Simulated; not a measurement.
Values are calculated unless marked as measured or tabulated.
Ionisation ladder of iodine, from I to I21+. Each ion is in the ground configuration listed by NIST, and IE = E(next ion) - E(this ion). Code: a radial shooting solver on a logarithmic mesh with Libxc functionals. Model: scalar-relativistic Kohn-Sham, r2SCAN, spin-polarised, spherical densities, finite nucleus; open shells are filled with parallel spins first (spin-orbit coupling, left out, can overturn this in heavy ions); meta-GGA in the generalised Kohn-Sham scheme; Fermi nuclear charge, rms radius 4.75 fm.

\begin{tabular}{lrrrrrrrrr}
species & configuration & E (hartree) & IE, Delta-SCF (eV) & -e(HOMO) (eV) & HOMO & <r> HOMO (bohr) & IE, NIST (eV) & kind & error (eV) \\ \hline
I & [Kr] 4d10 5s2 5p5 & -7117.11998 & 10.652 & 6.931 & 5p down & 2.48 & 10.451 & exp. & +0.201 \\
I+ & [Kr] 4d10 5s2 5p4 & -7116.72854 & 18.383 & 14.476 & 5p down & 2.33 & 19.131 & exp. & -0.748 \\
I2+ & [Kr] 4d10 5s2 5p3 & -7116.05298 & 30.731 & 26.003 & 5p up & 2.19 & 29.57 & exp. & +1.161 \\
I3+ & [Kr] 4d10 5s2 5p2 & -7114.92365 & 40.413 & 35.536 & 5p up & 2.10 & 40.36 & exp. & +0.056 \\
I4+ & [Kr] 4d10 5s2 5p1 & -7113.43850 & 50.192 & 45.333 & 5p up & 2.03 & 51.52 & exp. & -1.328 \\
I5+ & [Kr] 4d10 5s2 & -7111.59397 & 74.247 & 69.046 & 5s & 1.74 & 74.4 & semi-emp. & -0.153 \\
I6+ & [Kr] 4d10 5s1 & -7108.86546 & 87.760 & 82.400 & 5s up & 1.70 & 87.6 & semi-emp. & +0.150 \\
I7+ & [Kr] 4d10 & -7105.64034 & 151.89 & 140.69 & 4d & 0.893 & 150.8 & exp. & +1.1 \\
I8+ & [Kr] 4d9 & -7100.05864 & 174.83 & 163.29 & 4d down & 0.874 & 171 & theory & +3.8 \\
I9+ & [Kr] 4d8 & -7093.63384 & 198.41 & 186.57 & 4d down & 0.857 & 197 & theory & +1.4 \\
I10+ & [Kr] 4d7 & -7086.34249 & 222.54 & 210.45 & 4d down & 0.840 & 221 & theory & +1.6 \\
I11+ & [Kr] 4d6 & -7078.16419 & 247.13 & 234.84 & 4d down & 0.825 & 247 & theory & +0.1 \\
I12+ & [Kr] 4d5 & -7069.08235 & 282.42 & 269.23 & 4d up & 0.807 & 279 & theory & +3.4 \\
I13+ & [Kr] 4d4 & -7058.70345 & 309.32 & 295.86 & 4d up & 0.793 & 307 & theory & +2.3 \\
I14+ & [Kr] 4d3 & -7047.33603 & 336.73 & 323.03 & 4d up & 0.780 & 335 & theory & +1.7 \\
I15+ & [Kr] 4d2 & -7034.96132 & 364.59 & 350.69 & 4d up & 0.768 & 365 & theory & -0.4 \\
I16+ & [Kr] 4d1 & -7021.56282 & 392.83 & 378.75 & 4d up & 0.755 & 393 & theory & -0.2 \\
I17+ & [Kr] & -7007.12658 & 511.20 & 496.37 & 4p & 0.711 & 505 & theory & +6.2 \\
I18+ & [Ar] 3d10 4s2 4p5 & -6988.34050 & 541.05 & 526.37 & 4p down & 0.704 & 535 & theory & +6.1 \\
I19+ & [Ar] 3d10 4s2 4p4 & -6968.45717 & 570.26 & 555.99 & 4p down & 0.696 & 569 & theory & +1.3 \\
I20+ & [Ar] 3d10 4s2 4p3 & -6947.50063 & 612.33 & 596.78 & 4p up & 0.688 & 601 & theory & +11.3 \\
I21+ & [Ar] 3d10 4s2 4p2 & -6924.99782 & 643.65 & 628.26 & 4p up & 0.681 & 649 & theory & -5.3 \\
\end{tabular}

Reference values: NIST Atomic Spectra Database (exp. = measured, semi-emp. = semi-empirical, theory = theoretical value adopted there). Errors are taken from the NIST values before rounding. The ionisation energy per charge of the ion left behind rises most, in proportion, at I7+ ([Kr] 4d10), from 12.537 to 18.986 eV. Against the entries that are not theoretical the mean signed error is 0.0 % and the largest +3.9 %. Open shells are spherical and high-spin; term and fine-structure splittings are not resolved. Spin-orbit splitting is averaged out at the scalar-relativistic level.

Time and hardware: 23 timed runs behind this took 0.14 to 0.21 s of wall time each (median 0.18 s), on one thread (processor not recorded).
